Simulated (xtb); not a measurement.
HSe, charge -1, singlet, at a GFN2-xTB geometry (a state made from the parent by changing its charge).

Here is a job for xtb.
```
$ xtb mol.xyz --gfn 1 --chrg -1 --json

# file mol.xyz
2

Se    -0.00000000    -0.00000000    -0.03928507
H      0.00000000     0.00000000     1.33569224
```

**Question.** Estimate the total energy that GFN1-xTB (xtb 6.7.1) returns for this input.

**Answer.** -4.0052 Eh

**Question.** What is the computed partial charges in atom order (GFN1-xTB)?

**Answer.** Se1 -0.97, H2 -0.03

**Question.** What HOMO-LUMO gap does GFN1-xTB give?

**Answer.** 6.54 eV
